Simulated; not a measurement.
The same path of BClH3N + H2O (9 atoms, charge 0, multiplicity 1) was run twice with different band settings. Lost on the way: B1–H2, O7–H9. Made: B1–O7, H2–H9.

Computed with RKS PBE0-D4/6-31G*.

Relaxed end points:

```xyz
9
Properties=species:S:1:pos:R:3
B -0.173 -0.358 -0.109
H -0.255 -0.901 0.949
Cl 1.450 0.108 -0.707
N -1.270 -0.177 -0.934
H -2.204 -0.401 -0.626
H -1.224 0.278 -1.833
O -0.069 1.984 1.535
H 0.596 2.171 0.859
H 0.407 1.426 2.165
```

```xyz
9
Properties=species:S:1:pos:R:3
B -0.077 0.597 -0.657
H 0.005 0.042 3.426
Cl 1.467 0.129 -1.445
N -1.276 0.088 -1.158
H -1.323 -0.537 -1.945
H -2.163 0.327 -0.742
O -0.070 1.439 0.416
H 0.822 1.717 0.652
H -0.126 0.328 2.751
```

Common settings: movable images 5; climbing image yes; spring 5.0 eV/Å²; optimiser quadratic models (default); force threshold 0.03 eV/Å; iteration limit 60; end points relaxed.

| run | start path |
| --- | --- |
| 1 | through a guess of the saddle point |
| 2 | straight line |

Problem. What does each run give, and how far can it be trusted?

Solution. Run 1: converged after 50 iterations, highest image 1.390 eV above the first end. Neighbouring images differ by up to 2.1 eV, so the band resolves the path poorly. A vibrational analysis at the climbing image gives one clearly imaginary mode, 1471i cm⁻¹: a first-order saddle point.
Run 2: converged after 55 iterations, highest image 1.390 eV above the first end. The profile has 2 maxima (images 1, 3) with wells between them (image 2): this band takes more than one step, which may be the mechanism or a detour left from its start path. Neighbouring images differ by up to 2.3 eV, so the band resolves the path poorly. Another band between the same ends (5 images) ends at a top of the same energy, where a vibrational analysis finds 1 clearly imaginary mode.
The orbitals stay closed-shell, which can raise the energy where a bond breaks towards radicals; this wasn't checked here.

Wall-clock times: PBE0-D4/6-31G* relaxation (2 runs, 9 atoms), 58 to 68 s each; PBE0-D4/6-31G* vibrational analysis, 87 s; PBE0-D4/6-31G* path search (2 runs, 9 atoms), 9.6 to 11 min each. They ran on one thread of Arm Neoverse V2. Launch command: `dft run input.yaml --threads 1 --pin off --max-ram 2048MiB --backend cpu --events-out ev --progress --plain --runs-dir out`. This isn't a like-for-like benchmark. The hosts were shared, and the program was a development build.
